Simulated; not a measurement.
Problem. The thorium ion Th3+, 87 electrons, occupied as [Rn] 5f1. Method: non-relativistic Kohn-Sham, PBEsol, spin-polarised, spherical densities, point nucleus; open shells are filled with parallel spins first (spin-orbit coupling, left out, can overturn this in heavy ions); relativity is left out, which matters for an element this heavy; computed with a radial shooting solver on a logarithmic mesh with Libxc functionals. Some entries of the table are withheld. Estimate them.

orbital,occ.,eigenvalue (Ry),<1/r> (bohr^-1)
1s down,1,-7052.517,89.43
1s up,1,-7052.517,89.43
2s up,1,-1218.201,21.18
2s down,1,-1218.201,21.18
2p up,3,-1177.727,21.23
2p down,3,-1177.726,21.23
3s up,1,-305.3944,8.319
3s down,1,-305.3864,8.319
3p up,3,-285.6895,8.284
3p down,3,-285.6821,8.284
3d up,5,-248.8507,8.232
3d down,5,-248.8453,8.232
4s up,1,-76.85993,3.746
4s down,1,-76.85646,3.746
4p up,3,-67.85624,3.668
4p down,3,-67.85257,3.668
4d up,5,-51.09188,3.514
4d down,5,-51.08755,3.514
4f up,7,-27.95316,3.265
4f down,7,-27.94653,3.265
5s up,1,-17.79275,1.717
5s down,1,-17.76086,1.718
5p up,3,-14.38583,1.626
5p down,3,-14.35117,1.628
5d up,5,-8.48740,1.421
5d down,5,-8.44683,1.422
6s up,1,-4.04584,0.7428
6s down,1,-4.00981,0.7402
6p up,3,-3.08117,(1)
6p down,3,-3.05128,(2)
5f up,1,-2.09710,0.9351
5f down,0,-2.05408,0.9323

Solution. 
(1) 6p up <1/r> (bohr^-1): 0.6638
(2) 6p down <1/r> (bohr^-1): 0.6607

The run behind this took 0.27 s of wall time on one thread (processor not recorded).
